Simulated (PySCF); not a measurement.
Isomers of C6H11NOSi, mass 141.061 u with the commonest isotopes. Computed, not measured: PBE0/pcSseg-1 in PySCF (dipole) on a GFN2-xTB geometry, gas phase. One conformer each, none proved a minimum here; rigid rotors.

Question: Order these by radius of gyration √(Σ m r²/M), smallest first.
A. `[NH2:1][CH2:2][CH2:3][C:4]1=[CH:5][SiH2:6][CH:7]=[CH:8][O:9]1` with H–N1–C2–C3 59° and -60°, N1–C2–C3–C4 179°, C2–C3–C4–C5 98°
B. `[CH2:1]=[CH:2][C@@H:3]([CH2:4][CH3:5])[O:6][SiH2:7][C:8]#[N:9]` with C1–C2–C3–C4 119°, C2–C3–C4–C5 -66°, C2–C3–O6–Si7 44°, C3–O6–Si7–C8 -62°
C. `[CH3:1][CH:2]([CH3:3])[O:4][SiH2:5]/[CH:6]=[CH:7]/[C:8]#[N:9]` with C1–C2–O4–Si5 -160°, C2–O4–Si5–C6 178°, O4–Si5–C6–C7 1°
D. `[CH3:1][NH:2][CH2:3][C:4]1=[CH:5][SiH2:6][CH:7]=[CH:8][O:9]1` with C1–N2–C3–C4 72°, N2–C3–C4–C5 32°

Answer: D (2.265 Å), B (2.364 Å), A (2.433 Å), C (2.691 Å).

Question: Order these by rotational constant A, largest first.
A. `[CH2:1]=[CH:2][C@@H:3]([CH2:4][CH3:5])[O:6][SiH2:7][C:8]#[N:9]` with C1–C2–C3–C4 119°, C2–C3–C4–C5 -66°, C2–C3–O6–Si7 44°, C3–O6–Si7–C8 -62°
B. `[NH2:1][CH2:2][CH2:3][C:4]1=[CH:5][SiH2:6][CH:7]=[CH:8][O:9]1` with H–N1–C2–C3 59° and -60°, N1–C2–C3–C4 179°, C2–C3–C4–C5 98°
C. `[CH3:1][NH:2][CH2:3][C:4]1=[CH:5][SiH2:6][CH:7]=[CH:8][O:9]1` with C1–N2–C3–C4 72°, N2–C3–C4–C5 32°
D. `[CH3:1][CH:2]([CH3:3])[O:4][SiH2:5]/[CH:6]=[CH:7]/[C:8]#[N:9]` with C1–C2–O4–Si5 -160°, C2–O4–Si5–C6 178°, O4–Si5–C6–C7 1°

Answer: B (3171 MHz), D (2629 MHz), C (2542 MHz), A (2190 MHz).

Question: Order these by out-of-plane moment Σ m c² = (Ia + Ib − Ic)/2, largest first.
A. `[NH2:1][CH2:2][CH2:3][C:4]1=[CH:5][SiH2:6][CH:7]=[CH:8][O:9]1` with H–N1–C2–C3 59° and -60°, N1–C2–C3–C4 179°, C2–C3–C4–C5 98°
B. `[CH3:1][CH:2]([CH3:3])[O:4][SiH2:5]/[CH:6]=[CH:7]/[C:8]#[N:9]` with C1–C2–O4–Si5 -160°, C2–O4–Si5–C6 178°, O4–Si5–C6–C7 1°
C. `[CH3:1][NH:2][CH2:3][C:4]1=[CH:5][SiH2:6][CH:7]=[CH:8][O:9]1` with C1–N2–C3–C4 72°, N2–C3–C4–C5 32°
D. `[CH2:1]=[CH:2][C@@H:3]([CH2:4][CH3:5])[O:6][SiH2:7][C:8]#[N:9]` with C1–C2–C3–C4 119°, C2–C3–C4–C5 -66°, C2–C3–O6–Si7 44°, C3–O6–Si7–C8 -62°

Answer: D (49.09 u·Å²), C (41.13 u·Å²), B (35.81 u·Å²), A (27.66 u·Å²).

| SMILES | point group | Ia (u·Å²) | Ib (u·Å²) | Ic (u·Å²) | κ | μa (D) | μb (D) | μc (D) |
| --- | --- | --- | --- | --- | --- | --- | --- | --- |
| C=C[C@@H](CC)O[SiH2]C#N | C1 | 230.81 | 606.62 | 739.25 | -0.80 | 2.63 | 1.39 | 1.81 |
| NCCC1=C[SiH2]C=CO1 | C1 | 159.36 | 703.09 | 807.13 | -0.93 | 0.30 | 0.13 | 1.18 |
| CC(C)O[SiH2]/C=C/C#N | C1 | 192.26 | 864.67 | 985.32 | -0.93 | 5.26 | 1.26 | 0.35 |
| CNCC1=C[SiH2]C=CO1 | C1 | 198.79 | 565.92 | 682.45 | -0.83 | 1.37 | 1.02 | 0.20 |

Timing: 4 timed runs behind this (PBE0/pcSseg-1 NMR shielding; inputs of 20 atoms) needed 30 to 77 s of wall time each, on one thread of Arm Neoverse N1 or Intel Xeon 6975P-C. The hosts were shared, so the times are rough.
